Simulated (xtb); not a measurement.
xtb input (GFN2-xTB):

```bash
xtb mol.xyz --gfn 2 --sp --chrg -1 --uhf 1
```
mol.xyz:
```
2

Cd    -0.00000000    -0.00000000    -0.99187572
Se     0.00000000     0.00000000     1.40029513
```

Output:

```
-----------------------------------------------------------
     |                   =====================                   |
     |                           x T B                           |
     |                   =====================                   |
     |                         S. Grimme                         |
     |          Mulliken Center for Theoretical Chemistry        |
     |                    University of Bonn                     |
      -----------------------------------------------------------

   xtb is free software: you can redistribute it and/or modify it under
   the terms of the GNU Lesser General Public License as published by
   the Free Software Foundation, either version 3 of the License, or
   (at your option) any later version.

   xtb is distributed in the hope that it will be useful,
   but WITHOUT ANY WARRANTY; without even the implied warranty of
   MERCHANTABILITY or FITNESS FOR A PARTICULAR PURPOSE.  See the
   GNU Lesser General Public License for more details.

   Cite this work as:
   * C. Bannwarth, E. Caldeweyher, S. Ehlert, A. Hansen, P. Pracht,
     J. Seibert, S. Spicher, S. Grimme, WIREs Comput. Mol. Sci., 2020, 11,
     e01493. DOI: 10.1002/wcms.1493

   for GFN2-xTB:
   * C. Bannwarth, S. Ehlert and S. Grimme., J. Chem. Theory Comput., 2019,
     15, 1652-1671. DOI: 10.1021/acs.jctc.8b01176
   for GFN1-xTB:
   * S. Grimme, C. Bannwarth, P. Shushkov, J. Chem. Theory Comput., 2017,
     13, 1989-2009. DOI: 10.1021/acs.jctc.7b00118
   for GFN0-xTB:
   * P. Pracht, E. Caldeweyher, S. Ehlert, S. Grimme, ChemRxiv, 2019, preprint.
     DOI: 10.26434/chemrxiv.8326202.v1
   for GFN-FF:
   * S. Spicher and S. Grimme, Angew. Chem. Int. Ed., 2020, 59, 15665-15673.
     DOI: 10.1002/anie.202004239

   for ALPB and GBSA implicit solvation:
   * S. Ehlert, M. Stahn, S. Spicher, S. Grimme, J. Chem. Theory Comput.,
     2021, 17, 4250-4261. DOI: 10.1021/acs.jctc.1c00471

   for ddCOSMO and CPCM-X implicit solvation:
   * M. Stahn, S. Ehlert, S. Grimme, J. Phys. Chem. A,
     2023, XX, XXXX-XXXX. DOI: 10.1021/acs.jpca.3c04382

   for DFT-D4:
   * E. Caldeweyher, C. Bannwarth and S. Grimme, J. Chem. Phys., 2017,
     147, 034112. DOI: 10.1063/1.4993215
   * E. Caldeweyher, S. Ehlert, A. Hansen, H. Neugebauer, S. Spicher,
     C. Bannwarth and S. Grimme, J. Chem. Phys., 2019, 150, 154122.
     DOI: 10.1063/1.5090222
   * E. Caldeweyher, J.-M. Mewes, S. Ehlert and S. Grimme, Phys. Chem. Chem. Phys.
     2020, 22, 8499-8512. DOI: 10.1039/D0CP00502A

   for sTDA-xTB:
   * S. Grimme and C. Bannwarth, J. Chem. Phys., 2016, 145, 054103.
     DOI: 10.1063/1.4959605

   in the mass-spec context:
   * V. Asgeirsson, C. Bauer and S. Grimme, Chem. Sci., 2017, 8, 4879.
     DOI: 10.1039/c7sc00601b
   * J. Koopman and S. Grimme, ACS Omega 2019, 4, 12, 15120-15133.
     DOI: 10.1021/acsomega.9b02011

   for metadynamics refer to:
   * S. Grimme, J. Chem. Theory Comput., 2019, 155, 2847-2862
     DOI: 10.1021/acs.jctc.9b00143

   for SPH calculations refer to:
   * S. Spicher and S. Grimme, J. Chem. Theory Comput., 2021, 17, 1701-1714
     DOI: 10.1021/acs.jctc.0c01306

   for ONIOM refer to:
   * C. Plett, A. Katbashev, S. Ehlert, S. Grimme, M. Bursch,
     Phys. Chem. Chem. Phys., 2023, 25, 17860-17868. DOI: 10.1039/D3CP02178E

   for DIPRO refer to:
   * J. Kohn, N. Gildemeister, S. Grimme, D. Fazzi, A. Hansen,
     J. Chem. Phys., 2023, just accepted.

   for PTB refer to:
   * S. Grimme, M. Mueller, A. Hansen, J. Chem. Phys., 2023, 158, 124111.
     DOI: 10.1063/5.0137838

   with help from (in alphabetical order)
   P. Atkinson, C. Bannwarth, F. Bohle, G. Brandenburg, E. Caldeweyher
   M. Checinski, S. Dohm, S. Ehlert, S. Ehrlich, I. Gerasimov, C. Hölzer
   A. Katbashev, J. Kohn, J. Koopman, C. Lavigne, S. Lehtola, F. März, M. Müller,
   F. Musil, H. Neugebauer, J. Pisarek, C. Plett, P. Pracht, F. Pultar,
   J. Seibert, P. Shushkov, S. Spicher, M. Stahn, M. Steiner, T. Strunk,
   J. Stückrath, T. Rose, and J. Unsleber

   ID    Z sym.   atoms
    1   48 Cd     1
    2   34 Se     2

           -------------------------------------------------
          |                Calculation Setup                |
           -------------------------------------------------

           -------------------------------------------------
          |                 G F N 2 - x T B                 |
           -------------------------------------------------

        Reference                      10.1021/acs.jctc.8b01176
      * Hamiltonian:
        H0-scaling (s, p, d)           1.850000    2.230000    2.230000
        zeta-weighting                 0.500000
      * Dispersion:
        s8                             2.700000
        a1                             0.520000
        a2                             5.000000
        s9                             5.000000
      * Repulsion:
        kExp                           1.500000    1.000000
        rExp                           1.000000
      * Coulomb:
        alpha                          2.000000
        third order                    shell-resolved
        anisotropic                    true
        a3                             3.000000
        a5                             4.000000
        cn-shift                       1.200000
        cn-exp                         4.000000
        max-rad                        5.000000

          ...................................................
          :                      SETUP                      :
          :.................................................:
          :  # basis functions                  14          :
          :  # atomic orbitals                  13          :
          :  # shells                            5          :
          :  # electrons                         9          :
          :  max. iterations                   250          :
          :  Hamiltonian                  GFN2-xTB          :
          :  restarted?                      false          :
          :  GBSA solvation                  false          :
          :  PC potential                    false          :
          :  electronic temp.          300.0000000     K    :
          :  accuracy                    1.0000000          :
          :  -> integral cutoff          0.2500000E+02      :
          :  -> integral neglect         0.1000000E-07      :
          :  -> SCF convergence          0.1000000E-05 Eh   :
          :  -> wf. convergence          0.1000000E-03 e    :
          :  Broyden damping             0.4000000          :
          :  net charge                         -1          :
          :  unpaired electrons                  1          :
          ...................................................

 iter      E             dE          RMSdq      gap      omega  full diag
   1     -3.9381629 -0.393816E+01  0.175E+01    5.73       0.0  T
   2     -3.9861576 -0.479948E-01  0.186E+01    5.87       1.0  T
   3     -3.9866942 -0.536543E-03  0.164E+01    5.94       1.0  T
   4     -3.9877690 -0.107484E-02  0.132E+00    6.43       1.0  T
   5     -3.9877336  0.353891E-04  0.479E-01    6.46       1.0  T
   6     -3.9877629 -0.293336E-04  0.272E-01    6.46       1.0  T
   7     -3.9877714 -0.848845E-05  0.230E-01    6.45       1.0  T
   8     -3.9877831 -0.116248E-04  0.186E-02    6.46       3.8  T
   9     -3.9877831 -0.265578E-07  0.112E-02    6.46       6.3  T
  10     -3.9877831 -0.173935E-07  0.231E-03    6.46      30.7  T
  11     -3.9877831 -0.938337E-09  0.122E-03    6.46      57.8  T
  12     -3.9877831 -0.393484E-09  0.697E-05    6.46    1015.2  T
  13     -3.9877831 -0.993428E-12  0.268E-05    6.46    2634.6  T

   *** convergence criteria satisfied after 13 iterations ***

         #    Occupation            Energy/Eh            Energy/eV
      -------------------------------------------------------------
         1        2.0000           -0.4877533             -13.2724
         2        2.0000           -0.2405324              -6.5452
         3        2.0000           -0.1933598              -5.2616
         4        2.0000           -0.1933598              -5.2616
         5        1.0000           -0.1172639              -3.1909 (HOMO)
         6                          0.1199999               3.2654 (LUMO)
         7                          0.1199999               3.2654
         8                          0.2329961               6.3401
         9                          0.2329961               6.3401
        10                          0.2415729               6.5735
       ...                                ...                  ...
        13                          0.6378522              17.3568
      -------------------------------------------------------------
                  HL-Gap            0.2372638 Eh            6.4563 eV
             Fermi-level           -0.0769719 Eh           -2.0945 eV

 SCC (total)                   0 d,  0 h,  0 min,  0.002 sec
 SCC setup                      ...        0 min,  0.000 sec (  4.951%)
 Dispersion                     ...        0 min,  0.000 sec (  1.215%)
 classical contributions        ...        0 min,  0.000 sec (  1.002%)
 integral evaluation            ...        0 min,  0.000 sec ( 14.987%)
 iterations                     ...        0 min,  0.001 sec ( 62.968%)
 molecular gradient             ...        0 min,  0.000 sec ( 11.465%)
 printout                       ...        0 min,  0.000 sec (  3.003%)

         :::::::::::::::::::::::::::::::::::::::::::::::::::::
         ::                     SUMMARY                     ::
         :::::::::::::::::::::::::::::::::::::::::::::::::::::
         :: total energy              -3.982512657418 Eh    ::
         :: gradient norm              0.045105019144 Eh/a0 ::
         :: HOMO-LUMO gap              6.456277282073 eV    ::
         ::.................................................::
         :: SCC energy                -3.987783104533 Eh    ::
         :: -> isotropic ES            0.137743341438 Eh    ::
         :: -> anisotropic ES          0.005858232999 Eh    ::
         :: -> anisotropic XC          0.001187699797 Eh    ::
         :: -> dispersion             -0.001226709768 Eh    ::
         :: repulsion energy           0.005270447115 Eh    ::
         :: add. restraining           0.000000000000 Eh    ::
         :: total charge              -1.000000000000 e     ::
         :::::::::::::::::::::::::::::::::::::::::::::::::::::

           -------------------------------------------------
          |                Property Printout                |
           -------------------------------------------------

    * Orbital Energies and Occupations

         #    Occupation            Energy/Eh            Energy/eV
      -------------------------------------------------------------
         1        2.0000           -0.4877533             -13.2724
         2        2.0000           -0.2405324              -6.5452
         3        2.0000           -0.1933598              -5.2616
         4        2.0000           -0.1933598              -5.2616
         5        1.0000           -0.1172639              -3.1909 (HOMO)
         6                          0.1199999               3.2654 (LUMO)
         7                          0.1199999               3.2654
         8                          0.2329961               6.3401
         9                          0.2329961               6.3401
        10                          0.2415729               6.5735
        11                          0.2415729               6.5735
        12                          0.2717501               7.3947
        13                          0.6378522              17.3568
      -------------------------------------------------------------
                  HL-Gap            0.2372638 Eh            6.4563 eV
Note: The following floating-point exceptions are signalling: IEEE_DENORMAL
normal termination of xtb
             Fermi-level           -0.0769719 Eh           -2.0945 eV

     #   Z          covCN         q      C6AA      α(0)
     1  48 Cd       0.853     0.246   360.505    42.761
     2  34 Se       0.853    -1.246   271.507    28.878

 Mol. C6AA /au·bohr⁶  :       1244.873912
 Mol. C8AA /au·bohr⁸  :     103016.164542
 Mol. α(0) /au        :         71.638642

Wiberg/Mayer (AO) data.
largest (>0.10) Wiberg bond orders for each atom

 ---------------------------------------------------------------------------
     #   Z sym  total        # sym  WBO       # sym  WBO       # sym  WBO
 ---------------------------------------------------------------------------
     1  48 Cd   1.073 --     2 Se   1.073
     2  34 Se   1.073 --     1 Cd   1.073
 ---------------------------------------------------------------------------

Topologies differ in total number of bonds
Writing topology from bond orders to xtbtopo.mol

molecular dipole:
                 x           y           z       tot (Debye)
 q only:        0.000       0.000      -3.760
   full:        0.000      -0.000      -4.158      10.569
molecular quadrupole (traceless):
                xx          xy          yy          xz          yz          zz
 q only:        3.931       0.000       3.931       0.000       0.000      -7.862
  q+dip:        5.281       0.000       5.281       0.000      -0.000     -10.563
   full:        6.233      -0.000       6.233       0.000      -0.000     -12.466

           -------------------------------------------------
          | TOTAL ENERGY               -3.982512657418 Eh   |
          | GRADIENT NORM               0.045105019144 Eh/α |
          | HOMO-LUMO GAP               6.456277282073 eV   |
           -------------------------------------------------

------------------------------------------------------------------------
------------------------------------------------------------------------
 total:
 SCF:
```
